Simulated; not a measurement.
Reactions of BH$_{6}$NSeSi (`NB[SiH2][SeH]`).

Gas-phase electronic energies from the program, PBE0-D4/def2-TZVP geometries. CCSD(T)/CBS is the MP2 limit (def2-TZVPP, def2-QZVPP) plus CCSD(T) − MP2 in def2-TZVPP, frozen cores. This one scheme is used for every species. Double bonds are as drawn, so ΔE can hold a change between cis and trans. Functionals use def2-TZVPP. B3LYP here is the variant with VWN-RPA as its local correlation; programs differ in this. def2 core potentials past Kr. For Br, Ge, Sb, Se outer-core shells are correlated without core-valence functions, which leaves a few kJ/mol of doubt a bond. Scalar relativity is left out up to krypton. One conformer a species, not always the lowest.

```
                                                                 reaction  CCSD(T)/CBS(def2) (kJ/mol)
      `NB[SiH2][SeH]` + `[BH2][AlH][OH]` → `[OH][AlH][SiH2][SeH]` + `BBN`                         -29
                          `NB[SiH2][SeH]` + `PS` → `NBPS` + `[SiH3][SeH]`                           ?
                  `NB[SiH2][SeH]` + `OC(F)F` → `NBC(F)F` + `O[SiH2][SeH]`                        -119
       `NB[SiH2][SeH]` + `S[CH2][SbH2]` → `SC[SiH2][SeH]` + `N[BH][SbH2]`                         -43
  `NB[SiH2][SeH]` + `[SiH3][SiH2]Br` → `[SeH][SiH2]Br` + `NB[SiH2][SiH3]`                          -5
              `NB[SiH2][SeH]` + `COC(O)Cl` → `COC(O)[SeH]` + `NB[SiH2]Cl`                         -24
           `NB[SiH2][SeH]` + `[SH][GeH3]` → `NB[S][GeH3]` + `[SiH3][SeH]`                           ?
`NB[SiH2][SeH]` + `[BH2][GeH2][OH]` → `O[SiH2][SeH]` + `[BH2][GeH2][BH]N`                         -91
      `NB[SiH2][SeH]` + `C/N=C\[SiH3]` → `NB[SiH2][SiH3]` + `C/N=C/[SeH]`                           ?
                         `NB[SiH2][SeH]` + CH₃OH → `CO[SiH2][SeH]` + `BN`                        -106
```

Problem. Fill in the missing values. (An estimate is asked.)

Solution. The calculation gave: `NB[SiH2][SeH]` + `PS` → `NBPS` + `[SiH3][SeH]`: -16.4 kJ/mol; `NB[SiH2][SeH]` + `[SH][GeH3]` → `NB[S][GeH3]` + `[SiH3][SeH]`: -79.4 kJ/mol; `NB[SiH2][SeH]` + `C/N=C\[SiH3]` → `NB[SiH2][SiH3]` + `C/N=C/[SeH]`: +65.7 kJ/mol.

Largest T1 diagnostic: 0.014, for `NB[SiH2][SiH3]`.

Wall times of runs on species here (5 to 12 atoms): PBE0-D4/def2-TZVPP single point (28 runs), 0.65 to 4.3 s each on 2 to 4 threads; MP2/def2-QZVPP single point (25 runs), 7.5 to 33 s each on 2 to 4 threads; PBE0-D4/def2-TZVP relaxation (28 runs), 3.3 s to 1.9 min each on 2 to 4 threads; CCSD(T)/def2-QZVPP single point (3 runs), 18 to 87 s each on 2 threads; CCSD(T)/def2-TZVPP single point (28 runs), 2.1 s to 8.3 min each on 2 to 4 threads; PBE0-D4/def2-TZVP vibrational analysis (25 runs), 9 s to 3.1 min each on 2 to 4 threads. They ran on various Arm Neoverse and Intel Xeon processors (where recorded). Some hosts were shared, and the program was a development build.
